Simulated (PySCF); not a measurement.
C₃H₃Cl₃. Atoms are numbered in the order given.

```xyz
9

C     -2.0631     0.8813     0.0000
C     -0.5811     0.6829     0.0000
Cl     0.3558     2.1531     0.0000
C      0.0662    -0.5129     0.0000
Cl    -0.8008    -2.0215     0.0000
Cl     1.7865    -0.6696     0.0000
H     -2.5929    -0.0879     0.0000
H     -2.3727     1.4628     0.8931
H     -2.3727     1.4628    -0.8931
```

Geometry optimised at PBE-D3(BJ)/def2-SVP.

Calculation: PBE/def2-TZVP in PySCF.

Atomic charges (e):

```
atom  meta-Löwdin    IAO  Löwdin
----  -----------  -----  ------
C1          -0.35  -0.43   -0.31
C2          -0.01  -0.03   -0.53
Cl3         -0.02    [?]    0.41
C4          -0.05  -0.10   -0.81
Cl5          0.00    [?]    0.40
Cl6          0.01    [?]    0.42
H7           0.14    [?]    0.13
H8           0.14    [?]    0.14
H9           0.14    [?]    0.14
```

Task: Some entries are withheld; supply them. (An estimate is asked for; the answer gives what the named calculation found.)

Result: 
- Cl3, IAO: 0.00
- Cl5, IAO: 0.02
- Cl6, IAO: 0.04
- H7, IAO: 0.17
- H8, IAO: 0.17
- H9, IAO: 0.17

Task: Give the Mayer and Wiberg (Löwdin basis) orders of the bonds. (The exact figures need the calculation; the answer reports its results.)

Result: 
```tsv
bond	Mayer	Wiberg
C1–C2	1.00	1.31
C2–Cl3	1.13	1.66
C2–C4	1.69	1.92
C4–Cl5	1.15	1.71
C4–Cl6	1.20	1.76
C1–H7	0.95	0.88
C1–H8	0.94	0.88
C1–H9	0.94	0.88
```
